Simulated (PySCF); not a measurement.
## Ac⁷⁸⁺: ionisation energy

Ac⁷⁸⁺ [Ne] 3s1 (2S) → Ac⁷⁹⁺ [Ne] (1S), as a difference of total energies. Calculation: PySCF 2.14, in an uncontracted even-tempered set (16 s from 27 bohr⁻², ratio 2.5; 12 p from 36 bohr⁻², ratio 2.5; 4 d from 130 bohr⁻², ratio 2.7; 4 f from 190 bohr⁻², ratio 2.7); the spin-free X2C one-electron Hamiltonian (Gaussian nucleus). Correlated levels: outer shells: 1s2 frozen; virtual orbitals above 40 to 60 times the deepest correlated orbital energy dropped. The calculations carry no spin-orbit coupling.

```tsv
method	ionisation energy (eV)
UHF	11210.5
LDA	11214.5
PBE	11222.6
PBE0	11219.6
r2SCAN	11209.3
TPSSh	11217.3
M06	11213.2
MP2 (outer shells)	11211.3
SCS-MP2 (outer shells)	11211.2
```

Breit and QED terms and the two-electron picture change are absent.

For comparison: 11200 ± 120 eV (theoretical estimate listed by NIST; NIST Atomic Spectra Database, ionization energies).
